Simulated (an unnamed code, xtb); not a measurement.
One start relaxed at several levels (xtb for GFN2-xTB, else the unnamed code in def2-TZVP with def2 ECPs; the unnamed code runs unrestricted): Sn(OH)3 (intended: SMILES [OH][Sn]([OH])[OH]), all coordinates scaled by 0.88.

```xyz
7

Sn    -0.4093     0.5439     0.2113
O     -0.3015     0.3927    -1.6272
H      0.3449     0.7921    -1.9917
O      1.3271     0.6872     0.8186
H      1.5031     0.2175     1.4971
O     -0.9934    -1.0977     0.8144
H     -1.4711    -1.5355     0.2774
```
Charge 0, spin multiplicity 2.

Bonds are judged by distance (1.2 times the sum of covalent radii, 1.32 for bridging hydrogen, 1.5 where pieces are held stiffly; atoms across a flat four-ring of two O, N, S or halogen bridges, and doubly bridged s-block atoms, are not joined).

The multiplicity alone is fixed; the levels may sit in different spatial states.

| level | first stationary point | lowering from it (kcal/mol) | final structure | point group | O–Sn bonds (Å) | O–H bonds (Å) | lowest mode (cm⁻¹) | rough cost (core-s, shared machine) |
|---|---|---|---|---|---|---|---|---|
| GFN2-xTB | minimum | 0.0 | same bonds | C3 | 2.098 | 0.957 | 92 | - |
| PBE | minimum | 0.0 | same bonds | C3 | 2.011 | 0.975 | 83 | 200 |
| B3LYP (VWN5) | minimum | 0.0 | same bonds | C3 | (withheld) | (withheld) | 86 | 300 |

### Question
Estimate the withheld B3LYP (VWN5) entries.

### Answer

- B3LYP (VWN5), O–Sn bonds (Å): 1.993 to 1.994
- B3LYP (VWN5), O–H bonds (Å): 0.966

Spin–orbit coupling is left out, which matters for heavy atoms.
GFN2-xTB: This xTB method has no spin polarisation; the multiplicity only sets the occupations.
PBE: At the end point <S²> = 0.75.
B3LYP (VWN5): At the end point <S²> = 0.76.
